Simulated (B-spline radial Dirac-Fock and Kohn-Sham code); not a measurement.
Method: configuration-average Dirac-Fock orbitals. Computed with an atomic code on a B-spline grid.

**Question.** This computed X-ray form factor belongs to an atom or ion in its tabulated ground configuration. Which?

| sin θ/λ (Å⁻¹) | f₀ |
| --- | --- |
| 0.09 | 4.998 |
| 0.1 | 4.997 |
| 0.12 | 4.996 |
| 0.14 | 4.994 |
| 0.54 | 4.915 |
| 1.05 | 4.689 |
| 1.24 | 4.575 |
| 2.04 | 3.976 |
| 2.41 | 3.667 |

**Answer.** Xe⁴⁹⁺, with 5 electrons in [He] 2s2 2p1. f₀ tends to the number of electrons as s goes to zero, which the first rows give only roughly, and the rate of fall reflects the nuclear charge, 54.

**Question.** This computed X-ray form factor belongs to an atom or ion in its tabulated ground configuration. Which?

```
sin θ/λ (Å⁻¹)      f₀
         0.05  30.991
          0.1  30.962
          0.2  30.849
         0.45  30.251
          0.6  29.692
          0.9  28.196
          1.1  26.983
            2  20.730
            5   7.725
```

**Answer.** Rf⁷³⁺, with 31 electrons in [Ar] 3d10 4s2 4p1. f₀ tends to the number of electrons as s goes to zero, which the first rows give only roughly, and the rate of fall reflects the nuclear charge, 104.

**Question.** This computed X-ray form factor belongs to an atom or ion in its tabulated ground configuration. Which?

```csv
sin θ/λ (Å⁻¹),f₀
0.3,72.444
0.35,70.083
1.1,37.813
1.4,30.977
1.6,27.333
1.8,24.166
2,21.446
2.5,16.605
6,6.235
```

**Answer.** Lr²³⁺, with 80 electrons in [Xe] 4f14 5d10 5f1 6s1. f₀ tends to the number of electrons as s goes to zero, which the first rows give only roughly, and the rate of fall reflects the nuclear charge, 103.
